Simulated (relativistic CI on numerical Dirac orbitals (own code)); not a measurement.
**Level scheme of Ac LXIII**

Method of calculation: Dirac-Coulomb-Breit CI, separate exchange-only KLI orbitals for each configuration, QED by a radiative potential, unscaled Slater integrals (own radial code, finite nucleus).

CI space (outside the closed core [Ne]): 3s2.3p6.3d9, 3s2.3p5.3d10, 3s.3p6.3d10, 3s2.3p6.3d8.4s, 3s2.3p6.3d8.4p, 3s2.3p4.3d10.4s, 3s2.3p6.3d8.4d, 3s2.3p5.3d9.4s, 3s2.3p4.3d10.4p, 3s2.3p6.3d8.4f, 3s2.3p4.3d10.4d, 3s2.3p5.3d9.4p, 3s.3p5.3d10.4s, 3s2.3p6.3d7.4s2, 3s.3p5.3d10.4p, 3s2.3p5.3d9.4d. Levels of other configurations are missing.

The lowest level is 3s2.3p6.3d9 2D_5/2, with 100 % of that term; Hund's rules for 3s2.3p6.3d9 give 2D with J = 5/2, in agreement.

```
No.   Configuration  Term    J   E (eV)    %  Landé g  Lifetime (s)         jj configuration (%)
  1     3s2.3p6.3d9    2D  5/2     0.00  100    1.183                              3d5/2^5 (100)
  2     3s2.3p6.3d9    2D  3/2   162.12  100    0.781      2.82e-08        3d3/2^3 3d5/2^6 (100)
  3    3s2.3p5.3d10   2P°  3/2   655.76  100    1.315      2.93e-13                3p3/2^3 (100)
  4    3s2.3p5.3d10   2P°  1/2  1439.96  100    0.640      4.09e-14          3p1/2 3p3/2^4 (100)
  5     3s.3p6.3d10    2S  1/2  1766.65  100    1.976      4.30e-14                     3s (100)
  6  3s2.3p6.3d8.4s    4F  9/2  2547.89   84    1.283      2.59e-10             3d5/2^4 4s (100)
  7  3s2.3p6.3d8.4s    2F  7/2  2551.92   61    1.105      2.06e-11             3d5/2^4 4s (100)
  8  3s2.3p6.3d8.4s    2D  5/2  2560.67   48    1.340      5.87e-11             3d5/2^4 4s (100)
  9  3s2.3p6.3d8.4s    2D  3/2  2562.74   49    1.003      2.14e-11             3d5/2^4 4s (100)
 10  3s2.3p6.3d8.4s    2S  1/2  2587.91   54    2.008      1.56e-11              3d5/2^4 4s (99)
 11  3s2.3p6.3d8.4p   4D°  7/2  2681.88   46    1.257      1.02e-11          3d5/2^4 4p1/2 (100)
 12  3s2.3p6.3d8.4p   2G°  9/2  2683.72   41    1.133      1.46e-11          3d5/2^4 4p1/2 (100)
 13  3s2.3p6.3d8.4p   2P°  3/2  2694.12   30    1.271      1.42e-11          3d5/2^4 4p1/2 (100)
 14  3s2.3p6.3d8.4p   2F°  5/2  2695.10   39    1.071      1.45e-11          3d5/2^4 4p1/2 (100)
 15  3s2.3p6.3d8.4s    4F  7/2  2709.26   75    1.197      5.37e-11     3d3/2^3 3d5/2^5 4s (100)
 16  3s2.3p6.3d8.4s    4F  5/2  2710.41   63    0.955      3.82e-11     3d3/2^3 3d5/2^5 4s (100)
 17  3s2.3p6.3d8.4p   2P°  1/2  2721.05   64    0.655      8.41e-12           3d5/2^4 4p1/2 (99)
 18  3s2.3p6.3d8.4s    4P  5/2  2721.77   49    1.291      4.36e-11     3d3/2^3 3d5/2^5 4s (100)
 19  3s2.3p6.3d8.4s    4P  3/2  2722.86   29    1.089      3.93e-11     3d3/2^3 3d5/2^5 4s (100)
 20  3s2.3p6.3d8.4s    2G  9/2  2727.57   84    1.129      4.48e-11     3d3/2^3 3d5/2^5 4s (100)
 21  3s2.3p6.3d8.4s    2G  7/2  2728.61   83    0.915      3.20e-11     3d3/2^3 3d5/2^5 4s (100)
 22  3s2.3p6.3d8.4s    4P  3/2  2728.81   62    1.538      3.64e-11     3d3/2^3 3d5/2^5 4s (100)
 23  3s2.3p6.3d8.4s    2P  1/2  2731.46   67    1.316      1.87e-11     3d3/2^3 3d5/2^5 4s (100)
 24  3s2.3p6.3d8.4p   4G°  7/2  2843.14   55    1.004      4.96e-13  3d3/2^3 3d5/2^5 4p1/2 (100)
 25  3s2.3p6.3d8.4p   4F°  5/2  2844.20   39    1.105      1.05e-13  3d3/2^3 3d5/2^5 4p1/2 (100)
 26  3s2.3p6.3d8.4p   2D°  3/2  2855.27   25    1.183      2.61e-13  3d3/2^3 3d5/2^5 4p1/2 (100)
 27  3s2.3p6.3d8.4p   2D°  5/2  2857.18   27    1.068      8.24e-14  3d3/2^3 3d5/2^5 4p1/2 (100)
 28  3s2.3p6.3d8.4p   2H°  9/2  2860.82   63    0.979      1.47e-11  3d3/2^3 3d5/2^5 4p1/2 (100)
 29  3s2.3p6.3d8.4p   4P°  1/2  2860.85   53    1.781      1.49e-11  3d3/2^3 3d5/2^5 4p1/2 (100)
 30  3s2.3p6.3d8.4p   2F°  7/2  2863.99   54    1.072      4.71e-14  3d3/2^3 3d5/2^5 4p1/2 (100)
```

Energies count from the lowest computed level; ° marks odd parity; lifetimes are radiative, by E1, M1, E2, M2 decay to levels of this space only. Filled j subshells are mostly left out of the jj labels.

The mean weight of the leading LS term, summed over parents, in these 30 levels is 62 %, and that of the leading jj configuration (from the same eigenvectors) 100 %, so jj coupling describes them better and the LS labels are nominal.

At this charge energies of transitions that change n are usually good to better than 1 %, and those within a shell (Δn = 0) to a few per cent.

LS names give the leading component of a level, which can be under half, so a name can repeat, a term be missing and a line seem to break the LS rules.

Cost: the calculation behind this took 0.72 s on one thread (processor not recorded).
